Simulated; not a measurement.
Al(NHMe2)H3 (C₂H₁₀AlN). Charge 0, multiplicity 3. Geometry r2SCAN-D4/def2-SVP, that of the neutral singlet; atoms count from 1.

```xyz
14

Al    1.105    0.589    1.337
N     0.129    0.099   -0.414
C    -1.196    0.739   -0.494
C     0.052   -1.363   -0.594
H     0.718    0.483   -1.160
H    -1.083    1.827   -0.395
H    -1.812    0.377    0.343
H    -1.705    0.502   -1.444
H    -0.428   -1.630   -1.551
H     1.064   -1.788   -0.554
H    -0.534   -1.787    0.235
H     1.075    2.193    1.230
H     2.514   -0.139    1.072
H     0.101   -0.102    2.388
```

At PBE0-D4/def2-TZVP a singlet of charge 0 lies 6.15 eV below the triplet at the same geometry.

**Question.** Estimate the Mulliken populations from the PBE0/def2-TZVP orbitals of the program.

**Answer.** 
```csv
atom,charge (e),spin (α − β)
Al1,-0.43,1.15
N2,-0.02,-0.12
C3,-0.23,-0.09
C4,-0.26,-0.07
H5,0.12,0.15
H6,0.10,0.06
H7,0.13,0.03
H8,0.13,0.01
H9,0.13,0.02
H10,0.14,0.03
H11,0.14,0.03
H12,0.14,0.50
H13,-0.03,0.16
H14,-0.05,0.13
```
Mulliken values and Mayer orders depend strongly on the basis.

**Question.** Where does the spin sit?

**Answer.** Summed by element: Al 1.15, N -0.12, C -0.15, H 1.12, of 2 unpaired in all. Largest on single atoms: Al1 1.15, H12 0.50, H13 0.16.

**Question.** And the Mayer bond orders between bonded heavy atoms (over 0.3)?

**Answer.** N2–C3 1.00 (1.47 Å); N2–C4 0.99 (1.47 Å).
